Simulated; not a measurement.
C₄H₁₃OSi₂, charge -1, singlet, at a GFN2-xTB geometry of the parent state (a state made from the parent by changing its charge) (a gas-phase anion, which may not be bound at this level); the program with B3LYP/pcseg-1.

Here is a job for the program.
Input:
```yaml
crystal:
  periodic: [false, false, false]
  atoms:
    - {symbol: C, position_ang: [1.95179505, -1.60399281, -0.93866634]}
    - {symbol: Si, position_ang: [1.51442239, 0.15189073, -0.57504749]}
    - {symbol: C, position_ang: [2.77705771, 0.95376545, 0.60630087]}
    - {symbol: O, position_ang: [0.06125965, 0.23208116, 0.15292714]}
    - {symbol: Si, position_ang: [-1.45231094, -0.18008438, 0.57029738]}
    - {symbol: C, position_ang: [-2.29249994, -1.08439327, -0.87387750]}
    - {symbol: C, position_ang: [-2.37307152, 1.42429876, 0.99636628]}
    - {symbol: H, position_ang: [2.91055347, -1.89504606, -1.32957054]}
    - {symbol: H, position_ang: [1.26628988, -2.41711128, -0.77606579]}
    - {symbol: H, position_ang: [1.38510064, 0.96160406, -1.79775266]}
    - {symbol: H, position_ang: [2.82944805, 0.42552878, 1.55366082]}
    - {symbol: H, position_ang: [2.51174679, 1.98527234, 0.81652142]}
    - {symbol: H, position_ang: [3.76835764, 0.94773245, 0.16497223]}
    - {symbol: H, position_ang: [-1.32610758, -1.06122922, 1.73958173]}
    - {symbol: H, position_ang: [-3.30683604, -1.37959823, -0.62444550]}
    - {symbol: H, position_ang: [-1.74558581, -1.98278103, -1.14425824]}
    - {symbol: H, position_ang: [-2.34046795, -0.45646569, -1.75952578]}
    - {symbol: H, position_ang: [-1.86404260, 1.97072778, 1.78445613]}
    - {symbol: H, position_ang: [-3.38220873, 1.21709517, 1.33859359]}
    - {symbol: H, position_ang: [-2.44557292, 2.08426380, 0.13617706]}
basis:
  gaussian:
    orbitals: pcseg-1.json
hamiltonian:
  xc: b3lyp
total_charge: -1
```
The basis file holds pcseg-1 in the JSON format of the Basis Set Exchange.

What the program printed (banner, timings and long lists left out):

```
Functional definition: B3LYP
1931 factors; their error is unknown
mean field evaluation 1: about -22143.4952 eV, gradient 9.3e1 eV
mean field evaluation 2: about -22099.7225 eV, gradient 1.3e2 eV
mean field evaluation 4: about -22163.7122 eV, gradient 9.0e0 eV
mean field evaluation 8: about -22164.0349 eV, gradient 1.6e-1 eV
mean field evaluation 16: about -22164.1351 eV, gradient 5.8e-4 eV
mean field -22164.13507934 eV, -814.5169407753 hartree, gradient 7.0e-5 eV, S^2 0.000000; 0 other end points of the search recorded, 0 dependent functions left out
reference -22164.13545722 eV, -814.5169546624 hartree; 37, 37 occupied and 134, 134 virtual orbitals, 1931 factors
Total energy: -22164.13545722 eV, -814.5169546624 hartree
```
